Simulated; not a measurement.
Relaxation of disilylmethane (intended: SMILES [SiH3]C[SiH3]; torsions set: Si1-C2-Si3-H9 = -60 deg, H4-Si1-C2-Si3 = 120 deg; pre-relaxed with B3LYP (VWN5)/def2-TZVP). Method: frozen-core MP2/def2-TZVP, restricted.

Input:
```yaml
crystal:
  periodic: [false, false, false]
  atoms:
    - { symbol: Si, position_ang: [1.160701, 0.997753, -0.49907] }
    - { symbol: C, position_ang: [-0.059509, -0.43976, -0.628823] }
    - { symbol: Si, position_ang: [-1.126226, -0.725924, 0.892317] }
    - { symbol: H, position_ang: [2.555144, 0.518438, -0.6608] }
    - { symbol: H, position_ang: [0.887632, 2.013203, -1.545326] }
    - { symbol: H, position_ang: [1.061729, 1.668933, 0.821758] }
    - { symbol: H, position_ang: [0.495467, -1.358089, -0.840421] }
    - { symbol: H, position_ang: [-0.717106, -0.270244, -1.486107] }
    - { symbol: H, position_ang: [-0.2727, -1.016744, 2.070462] }
    - { symbol: H, position_ang: [-2.049987, -1.870143, 0.688908] }
    - { symbol: H, position_ang: [-1.935144, 0.482377, 1.1869] }
basis:
  gaussian: { orbitals: def2-TZVP }
correlation:
  method: mp2
scf:
  omitted_lower_state_checks: [cluster_reference, increment]
magnetization:
  spin_polarized: false
relax:
  f_tol: 0.004
  max_steps: 150
  escape_saddle: false
```

Output:

```
[...]
[...]
these checks for a lower state are left out or cut short: cluster_reference, increment
integrals: 0.16 GiB planned
1149 factors; integrals over basis functions are off by at most 2.7e-4 eV
mean field: 0.53 GiB planned
mean field evaluation 1: about -16880.0518 eV, gradient 2.7e1 eV
mean field evaluation 2: about -16880.2359 eV, gradient 2.7e1 eV
mean field evaluation 4: about -16882.6199 eV, gradient 3.3e0 eV
mean field evaluation 8: about -16882.6653 eV, gradient 6.5e-2 eV
mean field -16882.66531150 eV, -620.4265067160 hartree, gradient 1.4e-6 eV, S^2 0.000000; 0 other end points of the search recorded, 0 dependent functions left out
11 core orbitals not correlated
reference -16882.66531150 eV, -620.4265067160 hartree; 10, 10 occupied and 132, 132 virtual orbitals, 1149 factors
densities: 0.54 GiB planned
second order -11.31354814 eV of doubles, -0.00000000 eV of singles
the calculation of the forces begins
mean field evaluation 16: about -16882.6653 eV, gradient 1.4e-6 eV
relax step   1: F+E_penalty+E_count = -16893.97885964 eV  Δ(F+E_penalty+E_count) = +0.000e0 eV  max|allowed force component| = 7.496e-2 eV/Å  Δτ_max = 0.0000 Å  (50 SCF iters, accepted)
these checks for a lower state are left out or cut short: starts, cluster_reference, orbital_swaps, neighbouring_geometries, increment
integrals: 0.16 GiB planned
1149 factors; integrals over basis functions are off by at most 2.7e-4 eV
mean field: 0.53 GiB planned
mean field -16882.66533179 eV, -620.4265074618 hartree, gradient 5.3e-6 eV, S^2 0.000000; 0 other end points of the search recorded, 0 dependent functions left out
11 core orbitals not correlated
reference -16882.66533179 eV, -620.4265074618 hartree; 10, 10 occupied and 132, 132 virtual orbitals, 1149 factors
densities: 0.54 GiB planned
second order -11.31569716 eV of doubles, -0.00000000 eV of singles
the calculation of the forces begins
relax step   2: F+E_penalty+E_count = -16893.98102896 eV  Δ(F+E_penalty+E_count) = -2.169e-3 eV  max|allowed force component| = 3.650e-2 eV/Å  Δτ_max = 0.0212 Å  (48 SCF iters, accepted)
these checks for a lower state are left out or cut short: starts, cluster_reference, orbital_swaps, neighbouring_geometries, increment
integrals: 0.16 GiB planned
1149 factors; integrals over basis functions are off by at most 2.7e-4 eV
mean field: 0.53 GiB planned
mean field evaluation 32: about -16882.6649 eV, gradient 1.8e-2 eV
mean field -16882.66489979 eV, -620.4264915860 hartree, gradient 5.2e-6 eV, S^2 0.000000; 0 other end points of the search recorded, 0 dependent functions left out
11 core orbitals not correlated
reference -16882.66489979 eV, -620.4264915860 hartree; 10, 10 occupied and 132, 132 virtual orbitals, 1149 factors
densities: 0.54 GiB planned
second order -11.31665937 eV of doubles, -0.00000000 eV of singles
the calculation of the forces begins
relax step   3: F+E_penalty+E_count = -16893.98155916 eV  Δ(F+E_penalty+E_count) = -5.302e-4 eV  max|allowed force component| = 1.081e-2 eV/Å  Δτ_max = 0.0134 Å  (49 SCF iters, accepted)
these checks for a lower state are left out or cut short: starts, cluster_reference, orbital_swaps, neighbouring_geometries, increment
integrals: 0.16 GiB planned
1149 factors; integrals over basis functions are off by at most 2.7e-4 eV
mean field: 0.53 GiB planned
mean field -16882.66401472 eV, -620.4264590602 hartree, gradient 5.2e-6 eV, S^2 0.000000; 0 other end points of the search recorded, 0 dependent functions left out
11 core orbitals not correlated
reference -16882.66401472 eV, -620.4264590602 hartree; 10, 10 occupied and 132, 132 virtual orbitals, 1149 factors
densities: 0.54 GiB planned
second order -11.31770220 eV of doubles, -0.00000000 eV of singles
the calculation of the forces begins
relax step   4: F+E_penalty+E_count = -16893.98171692 eV  Δ(F+E_penalty+E_count) = -1.578e-4 eV  max|allowed force component| = 1.396e-2 eV/Å  Δτ_max = 0.0107 Å  (48 SCF iters, accepted)
these checks for a lower state are left out or cut short: starts, cluster_reference, orbital_swaps, neighbouring_geometries, increment
integrals: 0.16 GiB planned
1149 factors; integrals over basis functions are off by at most 2.7e-4 eV
mean field: 0.53 GiB planned
mean field -16882.66339312 eV, -620.4264362170 hartree, gradient 5.2e-6 eV, S^2 0.000000; 0 other end points of the search recorded, 0 dependent functions left out
11 core orbitals not correlated
reference -16882.66339312 eV, -620.4264362170 hartree; 10, 10 occupied and 132, 132 virtual orbitals, 1149 factors
densities: 0.54 GiB planned
second order -11.31836432 eV of doubles, -0.00000000 eV of singles
the calculation of the forces begins
relax step   5: F+E_penalty+E_count = -16893.98175744 eV  Δ(F+E_penalty+E_count) = -4.052e-5 eV  max|allowed force component| = 5.980e-3 eV/Å  Δτ_max = 0.0070 Å  (48 SCF iters, accepted)
these checks for a lower state are left out or cut short: starts, cluster_reference, orbital_swaps, neighbouring_geometries, increment
integrals: 0.16 GiB planned
1149 factors; integrals over basis functions are off by at most 2.7e-4 eV
mean field: 0.53 GiB planned
mean field evaluation 64: about -16882.6634 eV, gradient 3.1e-3 eV
mean field -16882.66340743 eV, -620.4264367430 hartree, gradient 5.2e-6 eV, S^2 0.000000; 0 other end points of the search recorded, 0 dependent functions left out
11 core orbitals not correlated
reference -16882.66340743 eV, -620.4264367430 hartree; 10, 10 occupied and 132, 132 virtual orbitals, 1149 factors
densities: 0.54 GiB planned
second order -11.31835333 eV of doubles, -0.00000000 eV of singles
the calculation of the forces begins
relax step   6: F+E_penalty+E_count = -16893.98176077 eV  Δ(F+E_penalty+E_count) = -3.326e-6 eV  max|allowed force component| = 2.588e-3 eV/Å  Δτ_max = 0.0010 Å  (48 SCF iters, accepted)
these checks for a lower state are left out or cut short: cluster_reference, increment
integrals: 0.16 GiB planned
1149 factors; integrals over basis functions are off by at most 2.7e-4 eV
mean field: 0.53 GiB planned
mean field -16882.66340743 eV, -620.4264367430 hartree, gradient 5.2e-6 eV, S^2 0.000000; 1 other end points of the search recorded, 0 dependent functions left out
11 core orbitals not correlated
reference -16882.66340743 eV, -620.4264367430 hartree; 10, 10 occupied and 132, 132 virtual orbitals, 1149 factors
densities: 0.54 GiB planned
second order -11.31835333 eV of doubles, -0.00000000 eV of singles
the calculation of the forces begins
mean field evaluation 96: about -16882.6634 eV, gradient 5.2e-6 eV
Total energy: -16893.98176077 eV, -620.8423785561 hartree
Atom 0 at     1.148087     0.988649    -0.489631 Å, force     0.002378     0.001075    -0.002588 eV/Å
Atom 1 at    -0.060665    -0.449237    -0.643044 Å, force    -0.000768    -0.000200     0.000990 eV/Å
Atom 2 at    -1.113584    -0.715779     0.884624 Å, force    -0.002405    -0.002559     0.000154 eV/Å
Atom 3 at     2.542407     0.518069    -0.641835 Å, force    -0.000181    -0.000447     0.000727 eV/Å
Atom 4 at     0.876201     2.012419    -1.522446 Å, force    -0.001004     0.000192     0.000656 eV/Å
Atom 5 at     1.026024     1.635007     0.838189 Å, force    -0.000252    -0.000820    -0.000454 eV/Å
Atom 6 at     0.495277    -1.367684    -0.852367 Å, force     0.000260     0.000638     0.001021 eV/Å
Atom 7 at    -0.719176    -0.277596    -1.499393 Å, force     0.000236     0.000726     0.000763 eV/Å
Atom 8 at    -0.244710    -0.992033     2.050715 Å, force     0.000275     0.001288    -0.000572 eV/Å
Atom 9 at    -2.043566    -1.854126     0.708595 Å, force     0.000144    -0.000218    -0.000607 eV/Å
Atom 10 at    -1.906294     0.502112     1.166392 Å, force     0.001316     0.000323    -0.000089 eV/Å
Dipole moment:    -0.010927    -0.098076    -0.144702 e Å
Checks for a lower state left out: cluster_reference, increment
```

Vibrations at the relaxed geometry, end of the output:

```
Atom 3 at     2.542407     0.518069    -0.641835 Å, force    -0.000181    -0.000448     0.000727 eV/Å
Atom 4 at     0.876201     2.012419    -1.522446 Å, force    -0.001003     0.000191     0.000656 eV/Å
Atom 5 at     1.026024     1.635007     0.838189 Å, force    -0.000252    -0.000820    -0.000453 eV/Å
Atom 6 at     0.495277    -1.367684    -0.852367 Å, force     0.000260     0.000638     0.001020 eV/Å
Atom 7 at    -0.719176    -0.277595    -1.499393 Å, force     0.000236     0.000726     0.000763 eV/Å
Atom 8 at    -0.244710    -0.992033     2.050715 Å, force     0.000275     0.001288    -0.000571 eV/Å
Atom 9 at    -2.043566    -1.854126     0.708595 Å, force     0.000145    -0.000217    -0.000607 eV/Å
Atom 10 at    -1.906294     0.502112     1.166392 Å, force     0.001316     0.000323    -0.000089 eV/Å
Dipole moment:    -0.010927    -0.098076    -0.144702 e Å
Vibrations: -122.56 165.08 169.38 464.23 564.94 596.77 607.39 775.63 789.21 815.25 951.80 974.24 981.44 984.00 987.97 995.37 1034.86 1069.23 1418.68 2273.72 2281.33 2286.31 2286.54 2287.79 2290.49 3079.65 3141.82 cm⁻¹, zero-point energy 2.124664 eV
Checks for a lower state left out: cluster_reference, increment
```

Outcome: the intended bonds are there; first-order saddle, 123i cm⁻¹. The symmetry of the start probably held the run here. Following the imaginary mode down leads 1.18 kcal/mol lower, to a minimum (same bonds; C2v). Bonds are judged by distance (1.2 times the sum of covalent radii, 1.32 for bridging hydrogen, 1.5 where pieces are held stiffly; atoms across a flat four-ring of two O, N, S or halogen bridges, and doubly bridged s-block atoms, are not joined).
